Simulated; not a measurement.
```yaml
crystal:
  periodic: [false, false, false]
  atoms:
    - {symbol: Br, position_ang: [2.402811, -0.004071, 0.356501]}
    - {symbol: Br, position_ang: [-2.450806, -0.006971, 0.127746]}
    - {symbol: Br, position_ang: [0.016018, 2.400722, -0.311201]}
    - {symbol: Br, position_ang: [0.007949, -2.454453, -0.171234]}
    - {symbol: P, position_ang: [-0.004871, -0.033809, 2.597384]}
    - {symbol: P, position_ang: [-0.028048, 0.015796, -2.597710]}
    - {symbol: Ti, position_ang: [-0.023288, -0.029519, -0.000515]}
    - {symbol: H, position_ang: [0.520135, 1.132111, 3.233920]}
    - {symbol: H, position_ang: [0.803958, -1.020529, 3.238404]}
    - {symbol: H, position_ang: [-1.206223, -0.184174, 3.359561]}
    - {symbol: H, position_ang: [1.180232, 0.439429, -3.232226]}
    - {symbol: H, position_ang: [-0.938738, 0.910928, -3.236306]}
    - {symbol: H, position_ang: [-0.279128, -1.165464, -3.364322]}
basis:
  gaussian: {orbitals: def2-TZVP, initial_orbitals: start.molden}
hamiltonian: {xc: {name: CAM-B3LYP}, dispersion: d4}
scf: {omitted_lower_state_checks: [starts]}
output: {orbitals: {seedname: orbitals}}
```

The file start.molden holds the orbitals of an earlier run on this structure, at another level or in another basis.

```sh
$ dft run in.yaml --threads 4 --pin off --events-out ev --progress --plain --max-ram 4787MiB
```

(1) Does this run fit into the memory that it is given?

Answers

(1) No. It has 347 basis functions, and the program plans for 6 GiB where 5 GiB are given.

Run time: the CAM-B3LYP-D4/def2-TZVP single point behind this (13 atoms in its input) lasted 5.5 s of wall time on 4 threads of Arm Neoverse V2. The host was shared, so the time is rough. The program was a development build.
